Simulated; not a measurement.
Input (HSE06/def2-TZVPD):

Input:
```yaml
crystal:
  periodic: [false, false, false]
  atoms:
    - {symbol: N, position_ang: [-1.11076460, 0.28030163, 0.08055712]}
    - {symbol: C, position_ang: [0.07200670, -0.43871130, 0.00329552]}
    - {symbol: O, position_ang: [1.12407232, 0.08963808, -0.18420903]}
    - {symbol: H, position_ang: [-1.64926656, -0.04694835, 0.88999938]}
basis:
  gaussian:
    orbitals: def2-TZVPD
hamiltonian:
  xc: {name: HSE06}
magnetization: {spin_polarized: true, initial_magnetization: 2}
output: {forces: true}
```

End of the output:

```
WARN dft: RAYON_NUM_THREADS=1 ignored (pool sized by the plan → 1); use --threads N
Functional definition: HSE06
integrals: 0.03 GiB planned
588 factors; their error is unknown
integrals: 0.06 GiB planned
60 factors; integrals over basis functions are off by at most 7.2e-6 eV
mean field: 0.42 GiB planned
mean field evaluation 1: about -4580.3492 eV, gradient 2.8e1 eV
mean field evaluation 2: about -4576.8869 eV, gradient 4.2e1 eV
mean field evaluation 4: about -4583.0547 eV, gradient 3.0e0 eV
mean field evaluation 8: about -4583.1053 eV, gradient 2.3e-1 eV
mean field evaluation 16: about -4583.1056 eV, gradient 2.1e-4 eV
mean field -4583.10556691 eV, -168.4260230433 hartree, gradient 5.9e-5 eV, S^2 2.011333; 0 other end points of the search recorded, 0 dependent functions left out
the calculation of the forces begins
reference -4583.10561142 eV, -168.4260246791 hartree; 12, 10 occupied and 111, 113 virtual orbitals, 588 factors
Total energy: -4583.10561142 eV, -168.4260246791 hartree
Atom 0 at    -1.110765     0.280302     0.080557 Å, force     0.116770    -0.090755    -0.010669 eV/Å
Atom 1 at     0.072007    -0.438711     0.003296 Å, force     0.208254     0.275192    -0.058231 eV/Å
Atom 2 at     1.124072     0.089638    -0.184209 Å, force    -0.363944    -0.186739     0.078514 eV/Å
Atom 3 at    -1.649267    -0.046948     0.889999 Å, force     0.038920     0.002302    -0.009614 eV/Å
Dipole moment:    -0.365085    -0.122226     0.274688 e Å
```
